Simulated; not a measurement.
Task: All-electron atom: Am in [Rn] 5f7 7s2. Calculated with a radial shooting solver on a logarithmic mesh with Libxc functionals: Dirac Kohn-Sham, BLYP, spin-unpolarised, spherical densities, point nucleus; open shells are shared between the two j in proportion to 2j + 1. Some entries of the table are withheld. Estimate them.

orbital,occ.,eigenvalue (hartree),r(max) (bohr),<1/r> (bohr^-1)
1s1/2,2,-4606.402,0.007638,130.7
2s1/2,2,-870.8085,0.04615,33.25
2p1/2,2,-840.2504,0.03264,33.10
2p3/2,4,-674.8741,0.04199,23.65
3s1/2,2,-222.0132,0.1305,12.04
3p1/2,2,-208.1811,0.1206,11.92
3p3/2,4,-169.7494,0.1391,9.416
3d3/2,4,-148.2422,0.1067,9.321
3d5/2,6,-140.5963,0.1115,8.834
4s1/2,2,-57.57142,0.2900,5.161
4p1/2,2,-51.29228,0.2857,5.043
4p3/2,4,-41.10951,0.3212,4.183
4d3/2,4,(1),0.3084,4.006
4d5/2,6,(2),0.3185,3.835
4f5/2,6,-16.38333,0.2688,3.581
4f7/2,8,-15.88787,0.2731,3.517
5s1/2,2,-12.91107,0.5973,2.313
5p1/2,2,-10.41686,0.6128,2.198
5p3/2,4,-7.90976,0.6853,1.875
5d3/2,4,-4.27994,0.7344,(3)
5d5/2,6,-3.90727,0.7579,(4)
6s1/2,2,-1.85153,(5),0.9648
6p1/2,2,-1.13102,1.380,0.8492
6p3/2,4,-0.74152,1.589,0.7064
7s1/2,2,-0.13953,3.409,0.3081
5f5/2,3,-0.10562,0.9490,(6)
5f7/2,4,-0.06336,0.9692,(7)

Result: 
(1) 4d3/2 eigenvalue (hartree): -31.23400
(2) 4d5/2 eigenvalue (hartree): -29.38368
(3) 5d3/2 <1/r> (bohr^-1): 1.653
(4) 5d5/2 <1/r> (bohr^-1): 1.587
(5) 6s1/2 r(max) (bohr): 1.266
(6) 5f5/2 <1/r> (bohr^-1): 1.023
(7) 5f7/2 <1/r> (bohr^-1): 0.9845

Timing: the calculation behind this took 0.26 s of wall time on one thread (processor not recorded).
